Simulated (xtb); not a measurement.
xtb input:

```bash
xtb mol.xyz --gfn 2 --sp --chrg 1 --uhf 0
```
mol.xyz:
```
2

Mg    -0.00000000    -0.00000000    -2.12540836
I      0.00000000     0.00000000     0.48122453
```

**Question.** What final total energy does it print?

**Answer.** -3.91979 Eh (GFN2-xTB).

This state (charge 1, singlet) is run at the relaxed geometry of the species with charge 0 and multiplicity 2.
